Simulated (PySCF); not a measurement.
These compounds are isomers of formula C9H11F.

A. `InChI=1S/C9H11F/c1-2-8-4-3-5-9(6-8)7-10/h2,5-6H,1,3-4,7H2`
B. SMILES C(/C#C)(F)=C\[C@H](C)C(=C)C
C. `InChI=1S/C9H11F/c1-3-8-4-7(2)5-9(10)6-8/h3-5,9H,1,6H2,2H3/t9-/m1/s1`
D. `InChI=1S/C9H11F/c1-7(2)5-6-8(3)9(4)10/h7H,3-4H2,1-2H3`

Spectrum 1. ¹H NMR (500 MHz, computed): δ 5.22 (br s, 1H), 5.19 (m, 1H), 5.02 (br s, 1H), 3.38 (m, 1H), 2.84 (s, 1H), 1.92 (s, 3H), 1.23 (d, 3H). ¹³C{¹H} NMR (computed): δ 157.5 (C), 150.8 (C), 136.3 (CH), 114.6 (CH2), 90.3 (CH), 80.7 (C), 40.1 (CH), 26.8 (CH3), 20.4 (CH3).

Spectrum 2. ¹H NMR (500 MHz, computed): δ 6.73 (m, 1H), 6.16 (s, 1H), 6.11 (m, 1H), 5.77 (m, 1H), 5.55 (m, 1H), 5.21 (m, 1H), 2.99 (m, 1H), 2.23 (m, 1H), 2.04 (s, 3H). ¹³C{¹H} NMR (computed): δ 146.7 (CH), 146.7 (C), 144.1 (C), 134.0 (CH), 125.6 (CH), 120.2 (CH2), 85.9 (CH), 32.8 (CH2), 25.0 (CH3).

Spectrum 3. ¹H NMR (500 MHz, computed): δ 6.66 (m, 1H), 6.27 (m, 1H), 5.74 (m, 1H), 5.60 (m, 1H), 5.48 (m, 1H), 5.25 (m, 2H), 2.39 (m, 2H), 2.34 (m, 2H). ¹³C{¹H} NMR (computed): δ 146.3 (CH), 143.9 (C), 140.8 (C), 129.1 (CH), 127.5 (CH), 119.2 (CH2), 87.2 (CH2), 26.3 (CH2), 25.2 (CH2).

Spectrum 4. ¹H NMR (500 MHz, computed): δ 6.13 (m, 1H), 5.90 (m, 1H), 5.36 (m, 1H), 5.16 (m, 1H), 2.75 (sept, 1H), 1.28 (d, 6H). ¹³C{¹H} NMR (computed): δ 173.2 (C), 130.1 (C), 129.8 (CH2), 107.9 (C), 101.1 (CH2), 83.8 (C), 25.0 (CH3), 24.0 (CH).

PySCF calculation with PBE0/pcSseg-1 with gauge-including orbitals and GFN2-xTB structure; no relativistic terms, one computed conformer, equivalent nuclei averaged, no solvent.

Shifts are taken against calculated references (same method and geometry level): ¹H, ¹³C against TMS. Splittings of carbon signals by F and P are missing where no couplings were computed. Where no couplings were computed, multiplicities follow the n + 1 count of equivalent neighbours, and m marks all less simple cases (inequivalent or close neighbours, rings, F or P nearby). Shifts are as computed. Against solution values, carbons near 30 ppm lie about +3 ppm off and those near 130 ppm about +5 ppm. Of 1309 compounds with measured shifts, 239 miss one by over three times the rms of a fit or turn the order of signals round; such compounds aren't used in these exercises.

Question: Which spectrum belongs to which compound?

Answer: 1–B, 2–C, 3–A, 4–D.

- Spectrum 1 (B): 9 ¹³C signals; δC 157.5 is a fully substituted alkene carbon; δC 150.8 is a fully substituted alkene carbon.
- Spectrum 2 (C): 9 ¹³C signals; δC 146.7 is an alkene CH; δC 146.7 is a fully substituted alkene carbon.
- Spectrum 3 (A): 9 ¹³C signals; δC 146.3 is an alkene CH; δC 143.9 is a fully substituted alkene carbon.
- Spectrum 4 (D): 8 ¹³C signals; δC 130.1 is a fully substituted alkene carbon; δC 129.8 is a terminal =CH2 carbon.

Run times: 4 timed runs behind this (PBE0/pcSseg-1 NMR shielding; inputs of 21 atoms) took 47 s to 1.7 min of wall time each, on one thread of various Arm Neoverse processors. The hosts were shared with other jobs, which can slow a run.
